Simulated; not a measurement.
Initial-state core-level shifts of the rutherfordium ion Rf+ when its valence configuration changes from [Rn] 5f14 6d1 7s2. All-electron calculation, Dirac Kohn-Sham, LDA (Slater exchange, Perdew-Wang correlation), spin-unpolarised, spherical densities, finite nucleus; open shells fill j = l - 1/2 first; Fermi nuclear charge, rms radius 5.95 fm (estimated from 0.836 A^(1/3) + 0.57 fm). Program: a radial shooting solver on a logarithmic mesh with Libxc functionals. Shifts are changes of the shell-averaged eigenvalues in eV (positive: less bound); the change of the density at the nucleus, which sets a Mossbauer isomer shift, is in e/bohr^3, on a base of 1.711e+07.

| valence | 2s | 4s | 4d | 5d | density at nucleus |
|---|---|---|---|---|---|
| 5f12 6d3 7s2 | -12.935 | -13.823 | -13.757 | -12.341 | +841 |
| 5f14 7s2 7p1 | -2.972 | -2.932 | -2.935 | -2.966 | +209 |
| 5f11 6d4 7s2 | -19.686 | -21.065 | -20.951 | -18.615 | +1282 |
| 5f12 6d5 | -9.724 | -10.658 | -10.588 | -9.141 | -557 |
| 5f11 6d5 7s1 | -18.085 | -19.480 | -19.365 | -17.023 | +513 |
| 5f9 6d7 7s1 | -32.787 | -35.177 | -34.933 | -30.335 | +1396 |
| 5f11 6d6 | -16.626 | -18.032 | -17.915 | -15.564 | -188 |
| 5f13.5 6d1.5 7s2 | -3.165 | -3.374 | -3.361 | -3.060 | +205 |
| 5f13.5 6d1.5 7s1 7p1 | -4.302 | -4.514 | -4.501 | -4.199 | -319 |

Time and hardware: 10 timed runs behind this took 0.21 to 0.26 s of wall time each (median 0.22 s), on one thread (processor not recorded).
